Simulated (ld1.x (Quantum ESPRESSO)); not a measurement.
## Plane-wave convergence, TM potential for Pr

- Element: Pr (Z = 59)
- Generator: ld1.x (Quantum ESPRESSO) 7.5
- Type: norm-conserving Troullier–Martins (Kleinman–Bylander form)
- Functional: PBEsol
- Relativity: scalar-relativistic
- Frozen core: [Kr] 4d10
- Valence charge: 13
- Reference configuration: 4f3 5s2 5p6 5d0 6s1 6p0 (charge +1)
- Partial waves: 5s (bound): rc 1.90 bohr; 5p (bound): rc 2.35 bohr; 5d (bound, empty): rc 3.75 bohr; 4f (bound): rc 1.20 bohr
- Local potential: all-electron potential smoothed inside 3.05 bohr (lloc = -2)
- Core correction: none

Occupied shells without a wave of their own: 6s. They enter only through the test configuration that unscreens the potential.

The pseudo-atom Hamiltonian at the reference potential is diagonalised in spherical Bessel functions j_l(qr) that vanish at 20 bohr, with q² up to the cutoff. All-electron valence levels (Ry): 5s -3.3020, 6s -0.5940, 5p -2.0095, 6p -0.3800, 5d -0.5406, 4f -0.5201.

Q: How do the lowest levels (Ry) of each channel move with the cutoff, and are there ghosts?

A:

```
cutoff (Ry)     s #1     s #2     s #3     p #1     p #2     d #1     f #1  Σ f·Δε (mRy)
          8  -3.1041  -0.5704  -0.1874  -1.9909  -0.3712  -0.5280  -0.0848        1821.6
         18  -3.2856  -0.5777  -0.1889  -2.0066  -0.3729  -0.5406  -0.0848        1356.7
         35  -3.2965  -0.5780  -0.1890  -2.0094  -0.3730  -0.5406  -0.0848        1317.7
         55  -3.3014  -0.5781  -0.1890  -2.0095  -0.3731  -0.5406  -0.0850        1306.5
         80  -3.3020  -0.5781  -0.1890  -2.0095  -0.3731  -0.5406  -0.0854        1304.1
        120  -3.3020  -0.5781  -0.1890  -2.0095  -0.3731  -0.5406  -0.1318        1164.7
        200  -3.3020  -0.5781  -0.1890  -2.0095  -0.3731  -0.5406  -0.5147          16.0
        350  -3.3020  -0.5781  -0.1890  -2.0095  -0.3731  -0.5406  -0.5200           0.2
        400  -3.3020  -0.5781  -0.1890  -2.0095  -0.3731  -0.5406  -0.5201           0.0
```

Result: no extra level below or beside the all-electron valence levels (s, p, d, f tested); 10 mRy is reached at 230 Ry and 1 mRy at 260 Ry.

Cost: the run behind this took 12 s on one thread (processor not recorded).
